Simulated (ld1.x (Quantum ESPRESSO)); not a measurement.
lutetium TM: all-electron and pseudo phase curves

- Element: Lu
- Generator: ld1.x (Quantum ESPRESSO) 7.5
- Type: norm-conserving Troullier–Martins (Kleinman–Bylander form)
- Functional: PBE
- Relativity: scalar-relativistic
- Frozen core: [Kr] 4d10
- Valence charge: 25
- Reference configuration: 4f14 5s2 5p6 5d1 6s2 6p0
- Partial waves: 5s (bound): rc 1.25 bohr; 5p (bound): rc 1.70 bohr; 5d (bound): rc 2.55 bohr; 4f (bound): rc 1.25 bohr
- Local potential: all-electron potential smoothed inside 2.30 bohr (lloc = -2)
- Core correction: a·sin(br)/r model core, default radius (core density twice the valence density)

Occupied shells without a wave of their own: 6s. They enter only through the test configuration that unscreens the potential, and ld1.x also counts them in the model core charge.

The phase is arctan(r·u′/u) with u = r·R(r), unwrapped; energies in Ry, scanned from -6 to 5 Ry. A pole is an energy at which the radial function vanishes at the test radius. The pseudo phase is shifted by a multiple of π to meet the all-electron one at the reference energy, and phase errors are pseudo minus all-electron; the curves can meet again beyond the range given. Levels narrower than the energy grid can be missing from the lists of poles.

**Question.** For each channel, where are the poles, and over which energies does the pseudopotential scatter like the atom?

**Answer.**

| channel | radius (bohr) | reference energy (Ry) | poles, all-electron | poles, pseudo | unbroken range about the reference energy with phases within 0.05 rad | phase error 1 Ry above the reference energy (rad) |
| --- | --- | --- | --- | --- | --- | --- |
| s | 2.73 | -4.49 | -4.45, 2.52 | -4.45, 2.44 | below -0.6 | +0.001 |
| p | 2.73 | -2.33 | -2.19, 4.11 | -2.19, 4.38 | below 0.4 | +0.003 |
| d | 2.73 | -0.13 | 0.72 | 0.72 | below 2.5 | +0.003 |
| f | 2.73 | -0.71 | -0.69, 3.95 | -0.69, 4.93 | below 0.9 | +0.016 |

ld1.x takes every shell without a wave as core, so the model core holds the 6s electrons as well and exchange and correlation see them twice. This cancels in the reference configuration, but the file is broken for other ones, and its errors say nothing about a proper core correction.

Phases in the s channel:

```csv
E (Ry),all-electron,pseudo
-6.00,1.402,1.402
-5.48,1.389,1.389
-4.96,1.363,1.363
-4.44,-1.604,-1.604
-3.92,-1.756,-1.756
-3.40,-1.786,-1.785
-2.88,-1.815,-1.814
-2.36,-1.853,-1.851
-1.84,-1.909,-1.904
-1.32,-2.005,-1.994
-0.80,-2.205,-2.176
-0.28,-2.780,-2.679
0.24,-3.878,-3.773
0.76,-4.364,-4.332
1.28,-4.543,-4.532
1.80,-4.635,-4.633
2.32,-4.694,-4.699
2.84,-4.739,-4.752
3.36,-4.778,-4.806
3.88,-4.818,-4.875
4.40,-4.864,-5.005
4.92,-4.926,-5.487
```

Run time: the calculation behind this needed 5 s on one thread (processor not recorded).
